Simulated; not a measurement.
Start from `C[N](C)[GaH2]` and change one atom or group to get `CN(C)[Si]Br`.

PBE0-D4/def2-TZVP geometries, multiplicity 1. Each molecule was computed in one conformer, which needn't be the lowest.

Scalar relativity is left out up to krypton. Spin–orbit coupling is left out; it splits and shifts lone-pair levels of the heavy atoms by tenths of an eV.

```json
{"property": "LUMO energy (PBE/def2-TZVPP) / eV", "`C[N](C)[GaH2]`": "-1.58"}
{"property": "HOMO energy (PBE/def2-TZVPP) / eV", "`C[N](C)[GaH2]`": "-5.19"}
{"property": "ideal-gas entropy at 298 K and 1 bar (rigid rotor, harmonic PBE0-D4/def2-TZVP) / J/(mol·K)", "`C[N](C)[GaH2]`": "324"}
{"property": "size of the dipole moment (B3LYP/def2-TZVPP) / D", "`C[N](C)[GaH2]`": "0.82"}
{"property": "HOMO–LUMO gap (PBE0/def2-TZVPP) / eV", "`C[N](C)[GaH2]`": "5.51"}
{"property": "HOMO–LUMO gap (ωB97M-V/def2-TZVPP) / eV", "`C[N](C)[GaH2]`": "9.42"}
```

(1) What does the change do to each property? (Estimate.)

## Answers

(1) The program gave:
```json
{"property": "LUMO energy (PBE/def2-TZVPP) / eV", "`CN(C)[Si]Br`": "-2.33", "shift": "-0.75"}
{"property": "HOMO energy (PBE/def2-TZVPP) / eV", "`CN(C)[Si]Br`": "-5.82", "shift": "-0.63"}
{"property": "ideal-gas entropy at 298 K and 1 bar (rigid rotor, harmonic PBE0-D4/def2-TZVP) / J/(mol·K)", "`CN(C)[Si]Br`": "354", "shift": "30"}
{"property": "size of the dipole moment (B3LYP/def2-TZVPP) / D", "`CN(C)[Si]Br`": "3.26", "shift": "2.44"}
{"property": "HOMO–LUMO gap (PBE0/def2-TZVPP) / eV", "`CN(C)[Si]Br`": "5.31", "shift": "-0.20"}
{"property": "HOMO–LUMO gap (ωB97M-V/def2-TZVPP) / eV", "`CN(C)[Si]Br`": "9.30", "shift": "-0.12"}
```

With PBE0 the HOMO falls by 0.56 eV and the LUMO falls by 0.75 eV, so the gap narrows by about 0.19 eV. PBE moves the HOMO by -0.63 eV and ωB97M-V by -0.37 eV. The zero-point energy changes by -29.7 kJ/mol with -3 modes. Dipoles are sizes alone; their direction can turn.

B3LYP here is the variant with VWN-RPA as its local correlation; programs differ in this.

Positive LUMOs are unbound, so they and the gaps depend on the basis.

Wall-clock times of runs on species here (11 to 12 atoms): PBE0-D4/def2-TZVPP single point (2 runs), 3.2 to 3.6 s each; B97M-V/def2-TZVPP single point (2 runs), 11 s each; wB97M-V/def2-TZVPP single point (2 runs), 13 s each; PBE0-D4/def2-TZVP relaxation (2 runs), 25 to 27 s each; PBE0-D4/def2-TZVP vibrational analysis (2 runs), 2.8 to 3.2 min each. They ran on 4 threads of Arm Neoverse V1 or Arm Neoverse V2. The hosts were shared, so the times are rough. The program was a development build.
